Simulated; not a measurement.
All-electron atom: the barium ion Ba4+ in [Kr] 4d10 5s1 5p4 5d1 (not the ground configuration). All-electron calculation, scalar-relativistic Kohn-Sham, LDA (Slater exchange, Perdew-Wang correlation), spin-unpolarised, spherical densities, point nucleus. Program: a radial shooting solver on a logarithmic mesh with Libxc functionals.

Local quantities along the radius. ELF = 1/(1 + alpha^2) is the electron localisation function; alpha = (tau - tau_W)/tau_unif compares the Pauli kinetic energy density with that of the uniform gas; s = |grad rho|/(2 (3 pi^2)^(1/3) rho^(4/3)) is the reduced gradient. tau is taken from the large components.

r (bohr),ELF,alpha,s
0.001384,0.999,0.02407,0.6919
0.001585,0.999,0.02445,0.6555
0.001831,0.999,0.02505,0.6228
0.002114,0.999,0.02588,0.5956
0.002442,0.999,0.02699,0.5735
0.00282,0.999,0.02845,0.5559
0.003256,0.999,0.03035,0.5425
0.003731,0.999,0.03264,0.5335
0.004309,0.999,0.03576,0.5278
0.004976,0.998,0.03981,0.5259
0.005747,0.998,0.04514,0.5277
0.006637,0.997,0.05224,0.5334
0.007665,0.996,0.06187,0.5432
0.008781,0.995,0.07433,0.5564
0.01014,0.991,0.09282,0.5747
0.01171,0.986,0.1196,0.5978
0.01353,0.975,0.1595,0.6253
0.01562,0.954,0.2203,0.6563
0.01804,0.910,0.3144,0.6882
0.02083,0.825,0.4601,0.7150
0.02387,0.695,0.6632,0.7257
0.02757,0.525,0.9511,0.7055
0.03184,0.387,1.258,0.6370
0.03677,0.324,1.444,0.5221
0.04246,0.343,1.383,0.3963
0.04904,0.438,1.132,0.3086
0.05618,0.567,0.8734,0.2815
0.06489,0.685,0.6785,0.3033
0.07494,0.744,0.5871,0.3575
0.08654,0.735,0.6000,0.4260
0.09995,0.648,0.7372,0.4880
0.1154,0.489,1.023,0.5071
0.1322,0.359,1.337,0.4463
0.1527,0.338,1.399,0.3161
0.1764,0.451,1.103,0.2253
0.2037,0.623,0.7772,0.2349
0.2352,0.736,0.5987,0.3194
0.2717,0.755,0.5693,0.4480
0.3113,0.663,0.7131,0.5901
0.3595,0.402,1.220,0.6901
0.4151,0.205,1.970,0.5532
0.4794,0.266,1.662,0.2571
0.5537,0.554,0.8974,0.1848
0.6395,0.745,0.5858,0.2883
0.7385,0.767,0.5519,0.4435
0.8461,0.682,0.6821,0.6058
0.9771,0.480,1.040,0.7605
1.128,0.279,1.607,0.8027
1.303,0.237,1.794,0.6848
1.505,0.361,1.330,0.5996
1.738,0.532,0.9384,0.6850
1.991,0.568,0.8717,0.8982
2.3,0.454,1.096,1.255
2.656,0.250,1.732,1.802
3.068,0.089,3.197,2.668
3.543,0.023,6.572,4.118
4.091,0.005,14.70,6.728
4.687,0.001,34.23,11.47
5.413,0.000,95.68,22.18
6.252,0.000,325.6,48.12

On this mesh the ELF has minima near r = 0.037, 0.15, 0.42, 1.3 bohr, which separate the shells, and maxima near 0.0010 (1.00), 0.075 (0.74), 0.27 (0.76), 0.74 (0.77), 2.0 (0.57).

Time and hardware: the calculation behind this took 0.12 s of wall time on one thread of Arm Neoverse V2. The host was shared with other jobs.
